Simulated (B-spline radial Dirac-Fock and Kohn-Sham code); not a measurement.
**X-ray scattering factor of Lr¹⁴⁺**

System: lawrencium as Lr¹⁴⁺, configuration 1s2 2s2 2p6 3s2 3p6 3d10 4s2 4p6 4d10 4f14 5s2 5p6 5d10 5f8 6s2 6p1.

These are calculated numbers from a radial B-spline solver; the model is Dirac-Fock orbitals of the configuration average with a finite nucleus. f₀ is the Fourier transform of the spherical electron density, S the Waller-Hartree incoherent function, and s = sin θ/λ.

```
s (Å⁻¹)      f₀       S
      0  89.000   0.000
    0.1  87.423   1.456
   0.12  86.749   2.053
   0.15  85.541   3.089
   0.18  84.117   4.255
   0.22  81.933   5.937
   0.26  79.487   7.683
   0.32  75.490  10.280
   0.39  70.602  13.147
   0.48  64.418  16.550
   0.58  58.141  20.106
   0.71  51.264  24.537
   0.86  45.046  29.318
   1.05  39.103  34.782
   1.28  33.606  40.608
   1.56  28.193  46.369
    1.9  22.832  51.623
   2.31  18.139  56.646
   2.82  14.703  61.965
   3.43  12.415  67.185
   4.18  10.214  71.815
    5.1   7.836  75.602
   6.21   5.959  78.749
```

f₀ starts at the number of electrons, 89, and has fallen to half at s ≈ 0.88 Å⁻¹. The sum of ⟨r²⟩ over the electrons is 21.85 bohr².
